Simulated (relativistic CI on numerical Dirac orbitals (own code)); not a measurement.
Radial Dirac CI calculation of Pa2+.

Command:

```sh
python run_levels.py task.json out
```

Input:

```
atom Pa  Z=91  charge=2  electrons=89
nucleus A=231  rms_radius_fm=5.6995
hamiltonian dirac-coulomb  breit=on  qed=on  c_scale=1
orbitals kli  potential=per-configuration
slater_scale 2
correlation none
mixing on
grid step=0.0125 r_max=86.5
scf mixing=0.4 start=green max_iterations=96 tolerance=2e-08 node_fill=0.05
configurations
  [Rn] 5f2 6d
  [Rn] 5f 6d2
  [Rn] 5f3
end
```

Output:

```
SCF 1: [Rn] 5f2 6d
 iter      energy (Ha)   residual   last orbital (Ha)
    1    -27232.735688   2.83e+00     -1.05009
    2    -27269.704427   1.02e+00     -0.66612
    3    -27273.212093   3.47e-01     -0.60823
    4    -27273.536707   1.68e-01     -0.65785
    5    -27273.594096   5.20e-02     -0.65988
    6    -27273.592471   8.50e-03     -0.63523
    7    -27273.594461   4.84e-03     -0.63300
    8    -27273.595190   3.23e-03     -0.62803
    9    -27273.595078   1.71e-03     -0.62644
   10    -27273.595053   7.86e-04     -0.62507
   11    -27273.595046   3.85e-04     -0.62442
   12    -27273.595039   9.70e-07     -0.62380
   13    -27273.595039   4.19e-07     -0.62380
   14    -27273.595039   1.04e-07     -0.62380
   15    -27273.595039   1.63e-08     -0.62380
SCF 2: [Rn] 5f 6d2
 iter      energy (Ha)   residual   last orbital (Ha)
    1    -27234.760518   2.72e+00     -1.05009
    2    -27269.596816   1.03e+00     -0.68915
    3    -27273.238182   3.40e-01     -0.63885
    4    -27273.575692   7.74e-02     -0.68544
    5    -27273.582175   4.50e-02     -0.67762
    6    -27273.583327   1.56e-03     -0.66282
    7    -27273.583262   2.35e-03     -0.66282
    8    -27273.583695   1.96e-04     -0.66344
    9    -27273.583674   1.29e-05     -0.66337
   10    -27273.583674   6.20e-06     -0.66337
   11    -27273.583675   1.36e-07     -0.66337
   12    -27273.583675   1.17e-07     -0.66337
   13    -27273.583675   1.02e-09     -0.66337
SCF 3: [Rn] 5f3
 iter      energy (Ha)   residual   last orbital (Ha)
    1    -27230.467431   2.92e+00     -2.15696
    2    -27269.755119   1.01e+00     -1.40103
    3    -27273.099237   3.58e-01     -1.27655
    4    -27273.471720   1.40e-01     -1.35921
    5    -27273.518206   6.29e-02     -1.33075
    6    -27273.523498   1.14e-02     -1.29631
    7    -27273.525007   5.06e-03     -1.29951
    8    -27273.526248   5.67e-04     -1.30256
    9    -27273.526176   1.27e-04     -1.30233
   10    -27273.526155   3.43e-06     -1.30226
   11    -27273.526155   3.93e-06     -1.30227
   12    -27273.526155   2.38e-07     -1.30227
   13    -27273.526155   2.23e-08     -1.30227
   14    -27273.526155   3.64e-09     -1.30227
orbital energies (Ha): 5d5/2 -3.8512  6s -2.2444  6p1/2 -1.6267  6p3/2 -1.3293  5f5/2 -0.6705  5f7/2 -0.6451  6d3/2 -0.6469  6d5/2 -0.6238
configuration averages (Ha): Dirac-Coulomb, Breit, QED
  5f2 6d                      -27273.595039   36.091141   25.346005
  5f 6d2                      -27273.583675   36.094473   25.346627
  5f3                         -27273.526155   36.088334   25.345481
levels: no., configuration, term, J, E (cm-1), weight
   1 5f2 6d                 4K   11/2             0.0  0.77
   2 5f 6d2                 4I*  9/2           1277.7  0.50
   3 5f2 6d                 2H   9/2           2858.0  0.90
   4 5f2 6d                 4K   13/2          4104.6  0.94
   5 5f2 6d                 2H   11/2          4221.5  0.61
   6 5f 6d2                 4I*  11/2          4881.5  0.55
   7 5f2 6d                 4G   5/2           5201.2  0.87
   8 5f 6d2                 4H*  7/2           6435.8  0.50
   9 5f2 6d                 4I   9/2           7129.1  0.91
  10 5f 6d2                 2G*  9/2           7375.8  0.39
  11 5f2 6d                 4G   7/2           7459.1  0.93
  12 5f2 6d                 4K   15/2          8157.7  1.00
  13 5f 6d2                 4I*  13/2          8565.2  0.56
  14 5f 6d2                 4F*  3/2           8567.0  0.51
lowest total energy -27212.328199 Ha
end: converged
```

Against the reference input this run has: Slater scale 2. The reference run ends at -27212.258340 Ha with Breit and QED terms. The iteration limit was 96 against 150. This setting is bad on purpose; its numbers may not be properties of the ion.

With so few configurations and no correlation, terms lie too far apart (by 10 to 50 % or more near neutrality), their order can be wrong, and levels of other configurations are missing. Terms and fine structure of an open d or f shell near neutrality can be off by tens of per cent either way. Levels that differ in their count of f electrons can be misplaced by tens of thousands of cm⁻¹.
